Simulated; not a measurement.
Consider the formal exchange of groups at the Sn–Si bond: `[F][SnH]([F])[SiH3]` + `FC(Br)I` → `[F][SnH]([F])[I]` + `FC([SiH3])Br`.

Calculated with an electronic-structure code (gas phase, PBE0-D4/def2-TZVP geometries, no zero-point term in ΔE). CCSD(T)/CBS adds triple-zeta CCSD(T) − MP2 to the extrapolated MP2 energy (def2 sets, frozen cores). Functionals use def2-TZVPP. B3LYP here is the variant with VWN-RPA as its local correlation; programs differ in this. def2 core potentials past Kr. For Br, I, Sn outer-core shells are correlated without core-valence functions, which leaves a few kJ/mol of doubt a bond. Scalar relativity is left out up to krypton.

```tsv
level	ΔE (kJ/mol)	difference from CCSD(T)/CBS
PBE-D4	-100.8	19.2
r2SCAN-D4	-114.7	5.3
PBE0-D4	-111.9	8.1
B3LYP-D4	-112.6	7.4
ωB97X-V	-117.8	2.2
ωB97M-V	-119.4	0.6
B2PLYP	-116.1	3.9
PBE	-100.8	19.2
r2SCAN	-114.7	5.3
PBE0	-111.8	8.2
B3LYP	-112.8	7.2
HF/def2-TZVPP	-142.9	-22.9
MP2/def2-TZVPP	-116.9	3.1
SCS-MP2/def2-TZVPP	-116.7	3.3
CCSD/def2-TZVPP	-117.4	2.6
CCSD(T)/def2-TZVPP	-114.0	6.0
HF/def2-QZVPP	-144.6	-24.6
MP2/def2-QZVPP	-120.9	-0.9
SCS-MP2/def2-QZVPP	-121.1	-1.1
HF/CBS(def2)	-144.8	-24.8
MP2/CBS(def2)	-122.8	-2.8
CCSD/CBS(def2)	-123.3	-3.3
CCSD(T)/CBS	-120.0	0
```

Largest T1 diagnostic among the species: 0.014.

In def2-TZVPP, CCSD(T) changes the Hartree–Fock value by +28.9 kJ/mol (the triples alone add +3.4 kJ/mol) and MP2 changes it by +26.0 kJ/mol. From PBE to PBE0 (25 % exact exchange), in def2-TZVPP and without D4, ΔE moves by −11.0 kJ/mol.

CCSD(T)/CBS has its own doubt, a few kJ/mol and more with outer-core shells, so smaller differences from it don't rank the levels.

Wall times of runs on species here (5 to 8 atoms): PBE-D4/def2-TZVPP single point (4 runs), 1.9 to 2.5 s each; wB97X-V/def2-TZVPP single point (4 runs), 5.5 to 7.5 s each; wB97M-V/def2-TZVPP single point (4 runs), 7.5 to 11 s each; PBE0-D4/def2-TZVP vibrational analysis (3 runs), 81 to 92 s each. They ran on 2 to 4 threads of various AMD EPYC, Arm Neoverse and Intel Xeon processors (where recorded). Some hosts were shared, and the program was a development build.
